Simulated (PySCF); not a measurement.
C₂H₃O₂ (SMILES CC(=O)[O-]), charge -1, singlet, geometry from GFN2-xTB (in this run its highest filled SCF level lies above zero, so its values depend strongly on the basis, on diffuse functions most of all). Base run: TPSS/STO-3G (PySCF).

Here is a job for PySCF.
```python
from pyscf import gto, scf, dft

mol = gto.Mole()
mol.atom = '''
    C    -0.162288    0.148188    0.003053
    O     0.177809    1.339843    0.013128
    O    -1.303649   -0.335301    0.007791
    C     1.020073   -0.907714   -0.018927
    H     1.983641   -0.400147   -0.021837
    H     0.945963   -1.549212    0.858942
    H     0.930409   -1.529823   -0.909212
'''
mol.basis = 'sto-3g'
mol.charge = -1
mol.spin = 0
mol.verbose = 4
mol.symmetry = True
mol.build()

mf = dft.RKS(mol)
mf.xc = 'tpss'
mf.kernel()
mf.analyze()
```

Each row names what was changed in the base input (with any setting that the change needs).

| change | ΔE vs base (eV) | point group used | SCF cycles | outcome |
|---|---|---|---|---|
| base | 0.00 | Cs | 9 | converged |
| irrep_nelec = A':28 A":4 | 30.31 | Cs | 21 | converged |
| irrep_nelec = A':24 A":8 | - | - | 50 | not converged |
| symmetry = off | 0.00 | C1 | 9 | converged |
